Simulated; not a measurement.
`CCC(CC(F)(F)C(C)(F)F)S(C)(=O)=O` with charge -1. The state is a doublet with charge -1. Geometry r2SCAN-D4/def2-SVP; atoms count from 1.

```xyz
29

C     1.014    1.592   -1.926
C     0.688    2.025   -0.497
C     0.058    0.846    0.250
C    -1.445    0.712    0.037
C    -1.964   -0.713   -0.048
F    -3.346   -0.632   -0.174
F    -1.736   -1.377    1.133
C    -1.417   -1.548   -1.162
C    -0.332   -2.528   -1.022
F    -1.454   -0.862   -2.342
F     1.981   -1.076   -0.434
S     0.474    0.891    2.049
C     1.132   -0.754    2.321
O    -0.755    1.083    2.853
O     1.599    1.833    2.258
H     1.660    0.697   -1.861
H     0.108    1.306   -2.487
H     1.527    2.391   -2.488
H     0.025    2.913   -0.467
H     1.617    2.305    0.023
H     0.664   -0.046   -0.081
H    -2.006    1.216    0.842
H    -1.718    1.185   -0.920
H     0.674   -2.006   -0.832
H    -0.252   -3.136   -1.940
H    -0.535   -3.190   -0.166
H     0.285   -1.442    2.442
H     1.719   -1.000    1.401
H     1.734   -0.683    3.237
```

In the doublet geometry the species has come apart into loosely held pieces.

(1) Estimate the Mulliken populations from the PBE0/def2-SVP orbitals of the program.

(2) Where does the spin sit?

(3) And the Mayer bond orders between heavy atoms (over 0.3)?

Results:

(1) 
```csv
atom,charge (e),spin (α − β)
C1,-0.09,0.00
C2,-0.01,0.00
C3,-0.41,0.00
C4,0.06,0.02
C5,0.36,-0.03
F6,-0.26,0.02
F7,-0.24,0.00
C8,0.04,0.89
C9,-0.09,-0.06
F10,-0.24,0.05
F11,-0.52,0.02
S12,0.75,0.00
C13,-0.14,0.00
O14,-0.53,0.00
O15,-0.53,0.00
H16,0.07,0.00
H17,0.02,0.00
H18,0.00,0.00
H19,0.01,0.00
H20,0.06,0.00
H21,0.15,0.00
H22,0.06,0.01
H23,0.04,0.00
H24,0.14,0.06
H25,0.02,0.02
H26,0.03,0.01
H27,0.07,0.00
H28,0.12,0.00
H29,0.05,0.00
```
Mulliken values depend strongly on the basis.

(2) Summed by element: C 0.82, F 0.09, S 0.00, O 0.00, H 0.09, of 1 unpaired in all. Largest on single atoms: C8 0.89, C9 -0.06, H24 0.06.

(3) C1–C2 1.09 (1.53 Å); C2–C3 1.05 (1.53 Å); C3–C4 0.94 (1.52 Å); C3–S12 0.82 (1.85 Å); C4–C5 1.04 (1.52 Å); C5–F6 0.99 (1.39 Å); C5–F7 1.02 (1.37 Å); C5–C8 0.99 (1.50 Å); C8–C9 1.13 (1.47 Å); C8–F10 1.00 (1.37 Å); S12–C13 0.90 (1.79 Å); S12–O14 1.61 (1.48 Å); S12–O15 1.60 (1.48 Å).
